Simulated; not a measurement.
Reactions of `CO[SiH](C)N`.

Computed with an electronic-structure code on PBE0-D4/def2-TZVP structures; ΔE is electronic, products minus reactants. CBS: MP2 limit from def2 TZ/QZ plus the TZ coupled-cluster correction, frozen cores. This one scheme is used for every species. Double bonds are as drawn, so ΔE can hold a change between cis and trans. DFT in def2-TZVPP. B3LYP here is the variant with VWN-RPA as its local correlation; programs differ in this. Triplets are unrestricted, without spin–orbit coupling. One conformer a species, not always the lowest.

| reaction | ωB97M-V (kcal/mol) | HF/CBS(def2) (kcal/mol) | PBE0-D4 (kcal/mol) | B3LYP-D4 (kcal/mol) | CCSD(T)/CBS(def2) (kcal/mol) |
| --- | --- | --- | --- | --- | --- |
| `CO[SiH](C)N` + H–F → `CO[SiH](N)F` + CH₄ | -39.5 | -46.1 | -37.3 | -40.2 | -38.7 |
| `CO[SiH](C)N` → `CON` + `C[SiH]` | 144.5 | 146.5 | 145.0 | 143.2 | 147.1 |
| `CO[SiH](C)N` + H₂ → `CO[SiH2]C` + NH₃ | 11.8 | 7.6 | 10.6 | 11.3 | 11.4 |
| `CO[SiH](C)N` + `C/N=C\N` → `C/N=C/NC` + `CO[SiH2]N` | 15.5 | 12.2 | 15.0 | 14.2 | 15.4 |
| `CO[SiH](C)N` → `[CH2]` (triplet) + `C[SiH](N)O` | 91.9 | 57.9 | 90.5 | 90.7 | 90.5 |
| `CO[SiH](C)N` → CH₃NH₂ + `CO[SiH]` | 78.7 | 76.9 | 80.5 | 77.1 | 80.2 |
| `CO[SiH](C)N` + `CC(C)C(C)C` → `CCC(C)C(C)C` + `C[SiH](N)O` | -12.0 | -9.4 | -12.1 | -10.5 | -13.1 |
| `CO[SiH](C)N` → `COC` + `N[SiH]` | 82.6 | 81.4 | 83.8 | 81.1 | 84.4 |
| `CO[SiH](C)N` → `NCOC[SiH3]` | 72.6 | 74.3 | 70.0 | 71.8 | 73.5 |
| `CO[SiH](C)N` + H₂ → `CO[SiH2]N` + CH₄ | -4.8 | -10.8 | -5.0 | -5.6 | -4.9 |

Largest T1 diagnostic: 0.015, for `CO[SiH]`.

Wall-clock times of runs on species here (2 to 23 atoms): PBE0-D4/def2-TZVPP single point (21 runs), 0.05 to 12 s each on 2 to 4 threads, plus one NVIDIA H100 GPU for 3 of the runs; PBE0-D4/def2-TZVP vibrational analysis (16 runs), 0.15 s to 3.6 min each on 2 to 4 threads. They ran on various AMD EPYC, Arm Neoverse and Intel Xeon processors (where recorded). Some hosts and some GPUs were shared, and the program was a development build.
